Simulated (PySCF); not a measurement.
In(Cl)2(Me)(OH2) (CH5Cl2InO), SMILES O.[CH3][In]([Cl])[Cl] (of its parts, which are bonded in the computed structure), neutral, multiplicity 1. Atoms are numbered in the order given.

```xyz
10

In     0.0779     0.3564     0.0000
Cl     0.4942    -0.9676    -1.9611
Cl     0.4942    -0.9676     1.9611
C     -0.0552     2.5045     0.0000
H     -0.5923     2.8270    -0.9019
H     -0.5923     2.8270     0.9019
H      0.9606     2.9226     0.0000
O     -2.0309    -0.7004     0.0000
H     -1.9084    -1.2812    -0.7737
H     -1.9084    -1.2812     0.7737
```
Charge 0, spin multiplicity 1.

Geometry: B3LYP-D3(BJ)/def2-SVP. The structure was generated by enumeration; whether it is a known compound was not checked. The def2 effective core potentials stand for the cores of In; spin–orbit coupling is left out.

Method: B3LYP-D3(BJ)/def2-SVP (PySCF).

Frequencies are harmonic and unscaled.

Computed normal modes with their intensities:
| mode | ν (cm⁻¹) | IR (km/mol) | Raman (Å⁴/amu) | depolarisation | moving atoms (share of kinetic energy) |
|---|---|---|---|---|---|
| 1 | 35 | 0.0 | 0.0 | – | H 99 % |
| 2 | 79 | 0.4 | 0.9 | 0.75 | O 47 %, Cl 19 %, H 16 %, In 13 % |
| 3 | 90 | 3.0 | 2.4 | 0.75 | Cl 31 %, O 29 %, C 23 %, H 15 % |
| 4 | 99 | 2.5 | 3.8 | 0.75 | C 44 %, Cl 22 %, H 21 % |
| 5 | 105 | 6.5 | 2.2 | 0.74 | Cl 51 %, In 25 %, C 13 % |
| 6 | 122 | 38.9 | 0.9 | 0.65 | Cl 40 %, In 25 %, O 20 %, H 9 % |
| 7 | 275 | 16.0 | 0.3 | 0.72 | O 72 %, Cl 11 %, In 11 % |
| 8 | 326 | 34.1 | 1.8 | 0.75 | H 91 % |
| 9 | 335 | 22.5 | 20.5 | 0.06 | Cl 73 %, O 11 %, In 11 % |
| 10 | 344 | 82.6 | 4.6 | 0.75 | Cl 70 %, In 23 % |
| 11 | 508 | 24.4 | 28.9 | 0.24 | C 68 %, H 18 %, In 13 % |
| 12 | 602 | 373.6 | 2.7 | 0.18 | H 86 %, O 11 % |
| 13 | 633 | 6.5 | 5.3 | 0.75 | H 91 % |
| 14 | 736 | 51.7 | 0.6 | 0.66 | H 85 %, C 14 % |
| 15 | 749 | 57.2 | 1.7 | 0.75 | H 85 %, C 15 % |
| 16 | 1184 | 3.2 | 21.7 | 0.22 | H 83 %, C 17 % |
| 17 | 1431 | 2.4 | 8.0 | 0.75 | H 95 % |
| 18 | 1434 | 1.3 | 9.5 | 0.75 | H 95 % |
| 19 | 1616 | 57.1 | 3.5 | 0.73 | H 93 % |
| 20 | 3055 | 4.0 | 146.4 | 0.00 | H 98 % |
| 21 | 3171 | 0.6 | 95.5 | 0.75 | H 90 %, C 10 % |
| 22 | 3175 | 0.5 | 100.8 | 0.75 | H 90 %, C 10 % |
| 23 | 3683 | 43.3 | 64.6 | 0.06 | H 96 % |
| 24 | 3766 | 135.1 | 10.9 | 0.75 | H 93 % |
